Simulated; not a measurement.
Results at the PBE0-D4/def2-TZVP geometry: HOMO–LUMO gap (PBE0/def2-TZVPP) 7.46 eV; HOMO–LUMO gap (ωB97M-V/def2-TZVPP) 11.83 eV; LUMO energy (PBE0/def2-TZVPP) -1.42 eV.

Each molecule was computed in one conformer, which needn't be the lowest.

(1) Which molecule gave them?
A. `FCBCF`
B. `ClC1(Br)C[SiH2]1`
C. `C[CH]([SiH3])[SnH3]`
D. `O=C[Se]C(=O)S`

Answers

(1) A. The others give `C[CH]([SiH3])[SnH3]`: 7.79, 11.31, 0.03; `ClC1(Br)C[SiH2]1`: 6.20, 10.20, -0.93; `O=C[Se]C(=O)S`: 6.02, 10.34, -1.89.

Wall-clock times of runs on species here: PBE0-D4/def2-TZVP vibrational analysis (3 runs), 81 s to 3.6 min each. They ran on 4 threads of Arm Neoverse V2 or Intel Xeon 6975P-C (where recorded). Some shared hosts; development build.
